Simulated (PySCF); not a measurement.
Order these species by their calculated properties.

Species are written as SMILES; each is one conformer at its optimised geometry, gas phase, non-relativistic unless stated; the electronic structure was computed with PySCF and density fitting.

Dipoles, sizes and rotational constants follow the conformer. The torsions of the flexible species, by atom-mapped SMILES:
- `[CH3:1][C@@H:2]([F:3])[SiH2:4][Si@H:5]([SiH3:6])[Cl:7]`: C1–C2–Si4–Si5 -71°, C2–Si4–Si5–Si6 -58°
- `[CH3:1][C:2]([CH3:3])([C:4]#[N:5])[CH2:6][Cl:7]`: C1–C2–C6–Cl7 62°
- `[CH2:1]=[CH:2][C:3]#[C:4][C:5](=[O:6])[OH:7]`: H–O7–C5–C4 180°
- `[O:1]=[CH:2][C:3]1=[CH:4][CH2:5][C:6]([F:7])=[CH:8][CH2:9]1`: O1–C2–C3–C4 180°
- `[CH2:1]=[CH:2][C@H:3]([CH3:4])[C:5]#[C:6][CH3:7]`: C1–C2–C3–C4 -119°
- `[CH:1]#[C:2]/[CH:3]=[CH:4]/[C:5](=[O:6])[OH:7]`: C3–C4–C5–O6 0°, H–O7–C5–C4 180°
- `[O:1]=[CH:2][c:3]1[cH:4][cH:5][o:6][cH:7]1`: O1–C2–C3–C4 180°
- `[CH3:1][S:2]/[CH:3]=[CH:4]\[CH:5]1[CH2:6][CH2:7]1`: C1–S2–C3–C4 180°, C3–C4–C5–C6 -145°
- `[CH2:1]=[C:2]=[C:3]([CH3:4])[CH:5]1[CH2:6][CH2:7]1`: C2–C3–C5–C6 -37°
- `[NH2:1][CH2:2][C@H:3]1[CH2:4][CH:5]=[C:6]1[Cl:7]`: N1–C2–C3–C4 -171°, H–N1–C2–C3 -58°, H–N1–C2–C3 60°
- `[CH2:1]=[C:2]([CH3:3])[C@@H:4]1[C@@H:5]2[CH2:6][C@H:7]12`: C1–C2–C4–C5 104°

Question: Rank by smallest rotational constant, lowest first (GFN2-xTB).
A. `CC1=CC=C(C)C1`
B. `F[C@H](C)[SiH2][Si@@H](Cl)[SiH3]`
C. `C=CC#CC(=O)O`
D. `O=C1C=CC(=O)C1`
E. `CC(C)(C#N)CCl`

Answer: B (0.552 GHz), C (1.024 GHz), E (1.242 GHz), A (1.505 GHz), D (1.686 GHz).

Question: Rank by static isotropic polarisability, highest first (PBE0/def2-SVPD at GFN2-xTB geometries).
A. `C=C[C@H](C)C#CC`
B. `O=CC1=CCC(F)=CC1`
C. `C=CC#CC(=O)O`
D. `CS/C=C\C1CC1`
E. `C#C/C=C/C(=O)O`
F. `CC1=CC=C(C)C1`
G. `O=CC1=COC=C1`
H. `CC(C)(C#N)CCl`

Answer: D (96.8 au), A (85.6 au), B (83.3 au), F (81.3 au), H (76.3 au), C (74.1 au), E (72.6 au), G (62.1 au).

Question: Rank by lowest singlet excitation, lowest first (TDDFT PBE0/def2-SVPD at GFN2-xTB geometries).
A. `C=CC#CC(=O)O`
B. `C=C=C(C)C1CC1`
C. `CC(C)(C#N)CCl`
D. `O=Cc1ccoc1`
E. `NC[C@H]1CC=C1Cl`

Answer: D (3.85 eV), A (4.31 eV), B (5.24 eV), E (5.71 eV), C (7.22 eV).

Give the two extremes of that set as wavelengths.

`O=Cc1ccoc1`: 322 nm; `CC(C)(C#N)CCl`: 172 nm.

Question: Rank by electronic spatial extent ⟨r²⟩ about the centre of nuclear charge, highest first (PBE0/def2-SVPD at GFN2-xTB geometries).
A. `C#C/C=C/C(=O)O`
B. `O=CC1=CCC(F)=CC1`
C. `CC1=CC=C(C)C1`
D. `C=CC#CC(=O)O`
E. `CS/C=C\C1CC1`
F. `C(#CC)[C@@H](C)C=C`
G. `O=Cc1ccoc1`
H. `C=C(C)[C@@H]1[C@@H]2C[C@@H]21`

Answer: E (1357 bohr²), B (1327 bohr²), F (1095 bohr²), D (1054 bohr²), A (975 bohr²), C (845 bohr²), H (753 bohr²), G (695 bohr²).

Question: Rank by HOMO–LUMO gap, highest first (PBE0/def2-SVPD at GFN2-xTB geometries).
A. `NC[C@H]1CC=C1Cl`
B. `CC1=CC=C(C)C1`
C. `CS/C=C\C1CC1`
D. `CC(C)(C#N)CCl`
E. `C=C[C@H](C)C#CC`
F. `C=C(C)[C@@H]1[C@@H]2C[C@@H]21`

Answer: D (8.77 eV), F (7.50 eV), E (7.38 eV), A (6.70 eV), C (6.07 eV), B (5.46 eV).

Question: Rank by HOMO energy, highest first (PBE0/def2-SVPD at GFN2-xTB geometries).
A. `NC[C@H]1CC=C1Cl`
B. `C=C(C)[C@@H]1[C@@H]2C[C@@H]21`
C. `O=Cc1ccoc1`
D. `C1=C(C)CC(C)=C1`
E. `CC(C)(C#N)CCl`
F. `C=C=C(C)C1CC1`
G. `C=CC#CC(=O)O`

Answer: D (-5.75 eV), F (-6.51 eV), A (-6.77 eV), B (-7.09 eV), C (-7.31 eV), G (-7.76 eV), E (-8.94 eV).

Give the two extremes of that set in hartree.

`CC(C)(C#N)CCl`: -0.328 Eh; `CC1=CC=C(C)C1`: -0.211 Eh.

Run times: 13 timed runs behind this (inputs of 11 to 17 atoms) took 18 s to 1.8 min of wall time each (median 37 s), on one thread of various Arm Neoverse and Intel Xeon processors (where recorded). Some hosts were shared with other jobs.
